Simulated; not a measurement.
All-electron atom: the palladium ion Pd2+ in [Kr] 4d7.5 5d0.5 (fractional occupations, a model configuration).

All-electron calculation, Dirac Kohn-Sham, HCTH/407, spin-unpolarised, spherical densities, point nucleus; open shells fill j = l - 1/2 first. Program: a radial shooting solver on a logarithmic mesh with Libxc functionals.

Energy parts (Ry):
part                        energy
total                 -10097.43907
kinetic                10546.01017
electron-nucleus      -24381.62187
Hartree                 4031.52507
exchange-correlation    -293.35244

Orbitals (lengths in bohr, moments of r in powers of bohr; <r^-3> diverges for s and p1/2):
| orbital | occ. | eigenvalue (Ry) | <1/r> | <r^2> | <r^-3> | small-component weight |
|---|---|---|---|---|---|---|
| 1s1/2 | 2 | -1776.820 | 48.21 | 0.001372 | - | 2.83e-02 |
| 2s1/2 | 2 | -261.6507 | 11.09 | 0.02250 | - | 5.91e-03 |
| 2p1/2 | 2 | -243.0075 | 11.07 | 0.01684 | - | 5.92e-03 |
| 2p3/2 | 4 | -231.2913 | 10.43 | 0.01817 | 3253 | 5.70e-03 |
| 3s1/2 | 2 | -49.07507 | 3.867 | 0.1643 | - | 1.65e-03 |
| 3p1/2 | 2 | -41.69668 | 3.773 | 0.1598 | - | 1.60e-03 |
| 3p3/2 | 4 | -39.64809 | 3.618 | 0.1691 | 578.0 | 1.53e-03 |
| 3d3/2 | 4 | -26.56560 | 3.452 | 0.1501 | 88.25 | 1.42e-03 |
| 3d5/2 | 6 | -26.15557 | 3.412 | 0.1530 | 83.30 | 1.40e-03 |
| 4s1/2 | 2 | -8.48200 | 1.471 | 0.9994 | - | 4.12e-04 |
| 4p1/2 | 2 | -6.18100 | 1.354 | 1.159 | - | 3.59e-04 |
| 4p3/2 | 4 | -5.84610 | 1.306 | 1.227 | 94.54 | 3.43e-04 |
| 4d3/2 | 4 | -2.34358 | 1.009 | 2.076 | 9.080 | 2.17e-04 |
| 4d5/2 | 3.5 | -2.30254 | 0.9966 | 2.123 | 8.492 | 2.13e-04 |
| 5s1/2 | 0 | -1.64872 | 0.5042 | 7.356 | - | 6.43e-05 |
| 5p1/2 | 0 | -1.20314 | 0.4192 | 10.34 | - | 4.52e-05 |
| 5p3/2 | 0 | -1.17121 | 0.4077 | 10.85 | 9.053 | 4.32e-05 |
| 5d3/2 | 0.5 | -0.64439 | 0.2741 | 24.25 | 0.6935 | 2.28e-05 |
| 5d5/2 | 0 | -0.64124 | 0.2728 | 24.52 | 0.6620 | 2.28e-05 |

The highest occupied level is 5d3/2 at -8.767 eV. The configuration is held as typed, so some empty levels lie below it. Summed over all electrons, <r^2> = 40.08 bohr^2, which gives a Langevin (diamagnetic) susceptibility term of -31.7 x 10^-6 cm^3/mol.

Cost: the run behind this took 0.2 s of wall time on one thread (processor not recorded).
